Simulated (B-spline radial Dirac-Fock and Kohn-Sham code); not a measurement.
**6s photoionisation of Sg⁴⁺ near threshold**

System: seaborgium as Sg⁴⁺ in the configuration 1s2 2s2 2p6 3s2 3p6 3d10 4s2 4p6 4d10 4f14 5s2 5p6 5d10 5f14 6s2 6p6 6d2 (predicted ground configuration). The computed 6s threshold is 143.3 eV; without correlation, outer thresholds are uncertain by 1 to 2 eV. With an open shell the threshold is an average over the terms of the final ion.

Method: Dirac-Hartree-Slater photoionisation with all multipoles and Dirac-Fock thresholds. Computed with an atomic code on a B-spline grid. Interchannel coupling and autoionising resonances are not included, so magnitudes near threshold are approximate.

| kinetic energy (eV) | σ (Mb) | β |
| --- | --- | --- |
| 1.5 | 0.138 | -0.54 |
| 1.9 | 0.138 | -0.54 |
| 2.3 | 0.136 | -0.55 |
| 2.9 | 0.135 | -0.55 |
| 3.7 | 0.133 | -0.56 |
| 4.6 | 0.131 | -0.56 |
| 5.7 | 0.129 | -0.57 |
| 7.2 | 0.126 | -0.58 |
| 9.0 | 0.122 | -0.59 |
| 11.2 | 0.118 | -0.61 |
| 14.0 | 0.113 | -0.62 |
| 17.5 | 0.107 | -0.65 |
| 21.9 | 0.0997 | -0.67 |
| 27.4 | 0.0921 | -0.69 |
| 34.2 | 0.0838 | -0.71 |
| 42.8 | 0.0752 | -0.73 |
| 53.5 | 0.0664 | -0.74 |
| 66.9 | 0.0568 | -0.74 |
| 83.7 | 0.0491 | -0.71 |
| 104.7 | 0.0419 | -0.66 |
| 130.9 | 0.0355 | -0.58 |
| 163.6 | 0.0296 | -0.47 |
| 204.6 | 0.0243 | -0.34 |
| 255.8 | 0.0197 | -0.18 |
| 319.9 | 0.0158 | -0.02 |
| 400.0 | 0.0126 | 0.16 |

The cross section shows no minimum in this range. It is largest at the lowest energy, 0.138 Mb. β ranges from -0.74 (at 53.5 eV) to 0.16.
